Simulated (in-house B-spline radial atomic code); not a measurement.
Checks on a self-consistent run for the einsteinium ion Es⁵⁺, 1s1 2s2 2p6 3s2 3p6 3d10 4s2 4p6 (4d3/2)3 (4d5/2)6 4f14 5s2 5p6 5d10 5f10 6s2 6p6. All numbers are computed (Dirac-Hartree-Fock, average of the jj configuration; Fermi nucleus of rms radius 5.85048 fm) with an all-electron radial atomic-structure program (B-spline basis), not measured.

```tsv
orbital	q	ε (Eh)	<1/r>	<r²>	small-component weight
1s1/2	1	-5199.78183	140.906	0.000211158	0.15199
2s1/2	2	-1015.01333	36.7101	0.00302285	0.037056
2p1/2	2	-987.52733	36.7111	0.00202696	0.037174
2p3/2	4	-775.71462	25.0676	0.00316962	0.030394
3s1/2	2	-269.33422	13.2377	0.0195295	0.012883
3p1/2	2	-255.13384	13.1614	0.017287	0.012854
3p3/2	4	-204.81880	10.0769	0.0232098	0.010865
3d3/2	4	-180.79654	9.96461	0.0172835	0.010729
3d5/2	6	-171.11424	9.39716	0.0188042	0.010263
4s1/2	2	-75.98480	5.68483	0.0885058	0.0048245
4p1/2	2	-68.90847	5.58654	0.0868453	0.0047334
4p3/2	4	-55.22322	4.55842	0.111136	0.0040171
4d3/2	3	-43.79033	4.37301	0.109169	0.0037771
4d5/2	6	-41.29278	4.1839	0.115347	0.003618
4f5/2	6	-26.00213	3.93836	0.103844	0.0032561
4f7/2	8	-25.45029	3.86153	0.107214	0.0031798
5s1/2	2	-20.14847	2.56856	0.362139	0.0016504
5p1/2	2	-17.13097	2.46408	0.383701	0.0015538
5p3/2	4	-13.51162	2.08119	0.487349	0.0012913
5d3/2	4	-8.81778	1.88489	0.583452	0.0011057
5d5/2	6	-8.27027	1.78889	0.625482	0.0010143
5f5/2	4.2857	-3.03889	1.3715	1.05724	0.0006322
5f7/2	5.7143	-2.95099	1.34018	1.10374	0.00060794
6s1/2	2	-4.93980	1.10579	1.66275	0.00043074
6p1/2	2	-3.87168	1.0177	1.93321	0.00037435
6p3/2	4	-3.15958	0.855967	2.54802	0.00028254
```

Electron-electron repulsion V_ee = 11338.5275 hartree.

(1) What total energy follows from the eigenvalues?

(2) Does the Dirac virial theorem hold?

(3) What diamagnetic shielding (Lamb formula) and susceptibility (Langevin formula) do the radii give?

## Answers

(1) The eigenvalues count the repulsion twice, so E = Σqε - V_ee = -17448.873 - 11338.528 = -28787.400 hartree; the run printed -28787.400.

(2) For a point nucleus E = -2c²Σq·w, with w the small-component weight. Here Σq·w = 0.76565 and c = 137.0360, so the ratio E/(-2c²Σq·w) is 1.001087; the finite nucleus accounts for the departure from 1.

(3) σ = (α²/3)Σq<1/r> = 768.757/(3·137.036²) = 13646 ppm, and χ = -0.79199×10⁻⁶·Σq<r²> = -32.8×10⁻⁶ cm³/mol with Σq<r²> = 41.417 bohr². Both are non-relativistic formulas without the paramagnetism of open shells; for so heavy an element the full relativistic shielding is larger by tens of per cent and can be twice as large.

Run time: the calculation behind this took 1.4 s of wall time on one thread (processor not recorded).
